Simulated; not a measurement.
All-electron atom: Co21+ in [He] 2s2 3s2 (not the ground configuration).

Method: scalar-relativistic Kohn-Sham, exchange-only LDA, spin-polarised, spherical densities, finite nucleus; Fermi nuclear charge, rms radius 3.7875 fm; computed with a radial shooting solver on a logarithmic mesh with Libxc functionals.

Energy parts (eV):
| part | energy |
|---|---|
| total | -25511.252 |
| kinetic | 25971.467 |
| electron-nucleus | -53194.129 |
| Hartree | 2291.898 |
| exchange | -580.488 |

Orbitals (lengths in bohr, moments of r in powers of bohr; r(90%) holds 90 % of the orbital's charge):
orbital  occ.  eigenvalue (eV)  r(90%)  <1/r>       <r^4>
1s          2        -8944.192  0.0998  27.09  0.00004501
2s          2        -1961.016   0.358  6.411    0.006819
3s          2        -801.2173   0.796  2.696      0.1718

The highest occupied level is 3s at -801.22 eV. The density falls to 0.001 e/bohr^3 at r = 1.28 bohr.

Time and hardware: the calculation behind this took 0.08 s (wall time) on one thread (processor not recorded).
